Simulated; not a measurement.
Reactions of CH6AlFSSi (`[F][AlH][CH2][SiH2]S`).

Calculated with an electronic-structure code (gas phase, PBE0-D4/def2-TZVP geometries, no zero-point term in ΔE). CCSD(T)/CBS is the MP2 limit (def2-TZVPP, def2-QZVPP) plus CCSD(T) − MP2 in def2-TZVPP, frozen cores. This one scheme is used for every species. Double bonds are as drawn, so ΔE can hold a change between cis and trans. DFT in def2-TZVPP. Each species was taken in one conformer, which may not be the lowest. Close contacts that the SMILES don't draw, and that count in the energies: S···Al 2.56 Å in `[F][AlH][CH2][SiH2]S`.

```tsv
reaction	CCSD(T)/CBS(def2) (kJ/mol)
`[F][AlH][CH2][SiH2]S` + CH₃OH → `CO[CH2][AlH][F]` + `[SiH3]S`	160
`[F][AlH][CH2][SiH2]S` + `N/C=C\S` → `N/C=[CH]/[AlH][F]` + `SC[SiH2]S`	39
`[F][AlH][CH2][SiH2]S` + SiH₄ → `[F][AlH][CH2][SiH3]` + `[SiH3]S`	42
`[F][AlH][CH2][SiH2]S` + `C=CCl` → `C=[CH][AlH][F]` + `S[SiH2]CCl`	?
`[F][AlH][CH2][SiH2]S` + `BC(=C)Cl` → `C=[C](Cl)[AlH][F]` + `BC[SiH2]S`	46
`[F][AlH][CH2][SiH2]S` + `[OH][Al]([F])[SH]` → `[OH][Al]([SH])[AlH][F]` + `FC[SiH2]S`	339
`[F][AlH][CH2][SiH2]S` + `CCCF` → `CCC[SiH2]S` + `F[CH2][AlH][F]`	?
`[F][AlH][CH2][SiH2]S` + `OBCl` → `O[BH][AlH][F]` + `S[SiH2]CCl`	?
`[F][AlH][CH2][SiH2]S` + H₂O → `OC[SiH2]S` + `[F][AlH2]`	169
`[F][AlH][CH2][SiH2]S` + `BC(C)F` → `BC(C)[SiH2]S` + `F[CH2][AlH][F]`	81
```

Task: Fill in the missing values. (Best estimate.)

Result: Computed: `[F][AlH][CH2][SiH2]S` + `C=CCl` → `C=[CH][AlH][F]` + `S[SiH2]CCl`: +57.5 kJ/mol; `[F][AlH][CH2][SiH2]S` + `CCCF` → `CCC[SiH2]S` + `F[CH2][AlH][F]`: +101.0 kJ/mol; `[F][AlH][CH2][SiH2]S` + `OBCl` → `O[BH][AlH][F]` + `S[SiH2]CCl`: +261.7 kJ/mol.

Largest T1 diagnostic: 0.014, for `O[BH][AlH][F]`.

Wall-clock times of runs on species here (3 to 15 atoms): PBE0-D4/def2-TZVPP single point (28 runs), 0.2 to 5.5 s each on 2 to 4 threads, plus one NVIDIA H100 GPU for one of the runs; PBE0-D4/def2-TZVP vibrational analysis (25 runs), 0.8 s to 3.4 min each on 2 to 4 threads. They ran on various AMD EPYC, Arm Neoverse and Intel Xeon processors (where recorded). Some hosts and some GPUs were shared with other jobs. The program was a development build.
